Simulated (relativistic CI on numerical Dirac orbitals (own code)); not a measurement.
Electric-dipole lines of Fm⁺

Computed by Dirac-Coulomb-Breit CI, KLI orbitals optimised for each configuration, model QED (radiative potential, 1s self-energy scaled to tabulated hydrogen-like ionisation energies), valence Slater integrals scaled by 0.85, P86 correlation energy added to each configuration (own radial code, finite nucleus).

Configurations in the expansion (outside the closed core [Rn]): 5f¹²7s, 5f¹³, 5f¹²7p, 5f¹¹7s², 5f¹²6d, 5f¹²7d, 5f¹¹7s6d, 5f¹¹6d², 5f¹²8s, 5f¹¹7s7p, 5f¹²8p, 5f¹²9s, 5f¹²6f, 5f¹²8d, 5f¹²9p, 5f¹¹7p², 5f¹²5g, 5f¹²7f, 5f¹²10s, 5f¹²9d, 5f¹¹7s8p, 5f¹¹7s8s, 5f¹¹7s9s, 5f¹¹8s², 5f¹¹7s8d, 5f¹¹7s10s. Double excitations out of closed p, d and f shells are left out; levels of such configurations are missing from the list, as are those of other unlisted configurations, and high levels can miss mixing partners.

```tsv
λ vac (nm)	Lower	Upper	A (s⁻¹)	gf	Branching (%)
303.31	5f¹²7s ⁴F9/2 [4]	5f¹²7p ⁴G°11/2 [180]	1.28e+08	2.11e+00	95.8
303.57	5f¹²7s ⁴H13/2 [1]	5f¹²7p ⁴I°15/2 [133]	9.62e+07	2.13e+00	96.8
306.19	5f¹²7s ⁴H11/2 [9]	5f¹²7p ⁴H°11/2 [396]	4.70e+07	7.93e-01	60.2
307.31	5f¹²7s ⁴H9/2 [10]	5f¹²7p ⁴H°11/2 [396]	2.84e+07	4.83e-01	36.4
308.07	5f¹²7s ⁴F9/2 [4]	5f¹²7p ²F°7/2 [171]	2.84e+07	3.23e-01	41.7
311.07	5f¹²7s ²F7/2 [5]	5f¹²7p ²F°5/2 [175]	8.90e+07	7.75e-01	84.3
311.24	5f¹²7s ⁴F9/2 [4]	5f¹²7p ²G°9/2 [164]	3.19e+07	4.63e-01	44.6
314.00	5f¹²7s ²F7/2 [5]	5f¹²7p ²F°7/2 [171]	3.77e+07	4.46e-01	55.5
314.71	5f¹²7s ⁴H11/2 [9]	5f¹²7p ⁴I°13/2 [370]	4.72e+07	9.82e-01	90.9
316.16	5f¹²7s ⁴H11/2 [9]	5f¹²7p ⁴I°13/2 [368]	1.05e+08	2.21e+00	92.0
317.29	5f¹²7s ²F7/2 [5]	5f¹²7p ²G°9/2 [164]	3.32e+07	5.01e-01	46.3
319.00	5f¹²7s ²H11/2 [2]	5f¹²7p ²H°11/2 [126]	6.56e+07	1.20e+00	86.7
319.00	5f¹²7s ⁴H9/2 [10]	5f¹²7p ⁴G°7/2 [367]	5.73e+07	6.99e-01	78.3
319.65	5f¹²7s ²H11/2 [2]	5f¹²7p ²G°9/2 [124]	8.85e+07	1.36e+00	91.0
319.70	5f¹²7s ⁴H9/2 [10]	5f¹²7p ⁴H°9/2 [364]	3.78e+07	5.80e-01	50.8
320.25	5f¹²7s ⁴H9/2 [10]	5f¹²7p ⁴G°7/2 [361]	4.01e+07	4.93e-01	62.5
323.93	5f¹²7s ²H11/2 [2]	5f¹²7p ²G°9/2 [120]	4.14e+07	6.51e-01	52.7
352.91	5f¹²7s ⁴F9/2 [4]	5f¹²7p ²G°9/2 [120]	1.56e+07	2.91e-01	19.8
357.67	5f¹¹7s² ⁴I°15/2 [3]	5f¹¹7s7p ⁶I17/2 [111]	1.24e+07	4.27e-01	30.6
360.71	5f¹²7s ²F7/2 [5]	5f¹²7p ²G°9/2 [120]	2.05e+07	4.00e-01	26.1
389.68	5f¹²7s ⁴H13/2 [1]	5f¹²7p ²I°13/2 [53]	2.34e+07	7.45e-01	33.5
404.66	5f¹²7s ²H11/2 [2]	5f¹²7p ²I°13/2 [53]	4.62e+07	1.59e+00	66.3
407.73	5f¹²7s ⁴H13/2 [1]	5f¹²7p ⁴G°11/2 [47]	4.85e+07	1.45e+00	82.5
410.05	5f¹²7s ⁴H11/2 [9]	5f¹²7p ⁴I°11/2 [206]	1.65e+07	5.01e-01	28.1
412.06	5f¹²7s ⁴H9/2 [10]	5f¹²7p ⁴I°11/2 [206]	3.62e+07	1.11e+00	61.5
418.90	5f¹²7s ⁴H11/2 [9]	5f¹²7p ²G°9/2 [194]	3.37e+07	8.86e-01	51.0
419.70	5f¹²7s ⁴F9/2 [4]	5f¹²7p ²G°9/2 [70]	2.33e+07	6.16e-01	41.4
424.15	5f¹²7s ⁴F9/2 [4]	5f¹²7p ⁴D°7/2 [66]	3.93e+07	8.47e-01	72.1
424.15	5f¹²7s ²H11/2 [2]	5f¹²7p ⁴G°11/2 [47]	9.61e+06	3.11e-01	16.4
430.78	5f¹²7s ²F7/2 [5]	5f¹²7p ²G°9/2 [70]	3.09e+07	8.60e-01	54.8
435.46	5f¹²7s ²F7/2 [5]	5f¹²7p ⁴D°7/2 [66]	1.48e+07	3.37e-01	27.2
461.34	5f¹¹7s6d ⁶L°19/2 [16]	5f¹¹7s7p ⁶K19/2 [214]	1.15e+07	7.32e-01	13.2
518.02	5f¹¹7s6d ⁴K°17/2 [30]	5f¹¹7s7p ⁴I15/2 [243]	2.83e+07	1.82e+00	39.4
536.34	5f¹¹7s6d ⁴K°17/2 [30]	5f¹¹7s7p ⁶I17/2 [234]	1.39e+07	1.08e+00	17.0
545.97	5f¹¹7s6d ²K°15/2 [33]	5f¹¹7s7p ²I13/2 [252]	1.68e+07	1.05e+00	27.6
554.89	5f¹¹7s6d ²K°15/2 [33]	5f¹¹7s7p ⁴I15/2 [243]	1.56e+07	1.16e+00	21.8
619.28	5f¹¹7s6d ⁶H°15/2 [13]	5f¹¹7s7p ⁶I17/2 [111]	5.32e+06	5.50e-01	13.1
640.42	5f¹¹7s6d ⁴G°11/2 [15]	5f¹¹7s7p ⁴H13/2 [123]	1.22e+07	1.05e+00	33.8
692.29	5f¹¹7s6d ⁴H°13/2 [22]	5f¹¹7s7p ⁴H13/2 [123]	7.67e+06	7.72e-01	21.2
692.84	5f¹¹7s6d ⁶L°19/2 [16]	5f¹¹7s7p ⁶I17/2 [111]	1.43e+07	1.85e+00	35.3
693.25	5f¹¹7s6d ⁶G°13/2 [11]	5f¹¹7s7p ⁶H15/2 [78]	1.03e+07	1.19e+00	49.8
712.17	5f¹¹7s6d ⁶I°17/2 [18]	5f¹¹7s7p ⁶I17/2 [111]	6.71e+06	9.18e-01	16.6
732.04	5f¹¹7s6d ⁶I°17/2 [23]	5f¹¹7s7p ²K15/2 [117]	1.03e+07	1.32e+00	29.3
755.95	5f¹¹7s6d ⁶H°15/2 [13]	5f¹¹7s7p ⁶H15/2 [78]	5.41e+06	7.42e-01	26.2
899.09	5f¹¹7s6d ⁶I°17/2 [18]	5f¹¹7s7p ⁶H15/2 [78]	3.36e+06	6.52e-01	16.3
```

Terms are leading LS components. Brackets give the number of a level in order of energy, since labels repeat. The list gives strong lines, with weight on those to low levels, without lines whose two gauges differ by over a factor of 2.5, among the lowest 400 of 6421 levels, so that lines to higher ones, which can be the strongest, are missing, and without lines across small gaps between configurations, and without 10 lines that miss the measured interval by over 3.5 %, start from a term whose rates miss tabulated ones by over 60 %, have gauges far apart or, lacking measured levels, span too small a gap for the errors found; lines with a level outside our table were not tested and can miss by more. Levels whose partners in the same complex of configurations lie outside the list can be far off, and so can their lines. Rates are taken at the computed energies, electric ones in the length gauge.

For a near-neutral ion this model can misplace configurations by up to about 10,000 cm⁻¹ (more where the count of f electrons changes) and terms by 10 to 25 % of their spread. Rates follow the energies as ν³ (E1, M1) or ν⁵ (E2), so they and the lifetimes can be off by large factors. The fine structure of a lone outer electron comes out too small, for d and f at times inverted, and misplaced configurations move strength between like terms.

LS names give the leading component of a level, which can be under half, so a name can repeat, a term be missing and a line seem to break the LS rules.

Cost: the calculation behind this needed 5.7 s of wall time on one thread of AMD EPYC 9B45 (Zen 5). The host was shared, so the time is rough.
